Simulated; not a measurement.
Basis-set extrapolation for C$_{3}$H$_{10}$BN (`CCCBN`) (PBE0-D4/def2-TZVP geometry, frozen core). Multiplicity 1, RHF reference.

```
                      def2-TZVPP   def2-QZVPP
                 HF  -198.686113  -198.695810
    MP2 correlation    -0.848791    -0.903355
CCSD(T) correlation    -0.937067      not run
```

Energies in hartree. Use E(X) = E(∞) + A·exp(−7.88·√X) for Hartree–Fock and E(X) = E(∞) + B·X^(−2.97) for correlation, with X = 3 and 4, and add CCSD(T) minus MP2 of the smaller set to the MP2 limit.

**Question.** What is the CCSD(T) energy at the basis-set limit?

**Answer.** HF limit: -198.695810 + (-0.009697) × 0.13774 = -198.69715. MP2 limit: -0.903355 + (-0.054564) × 0.74074 = -0.94377. Higher-order term: -0.937067 − (-0.848791) = -0.08828. Total: -199.72920 hartree, 66.5 kcal/mol below CCSD(T)/def2-TZVPP.

Wall-clock times of runs on this molecule (15 atoms): PBE0-D4/def2-TZVPP single point, 2.5 s; CCSD(T)/def2-TZVPP single point, 10 min. They ran on 4 threads of Arm Neoverse V2. The hosts were shared, so the times are rough. The program was a development build.
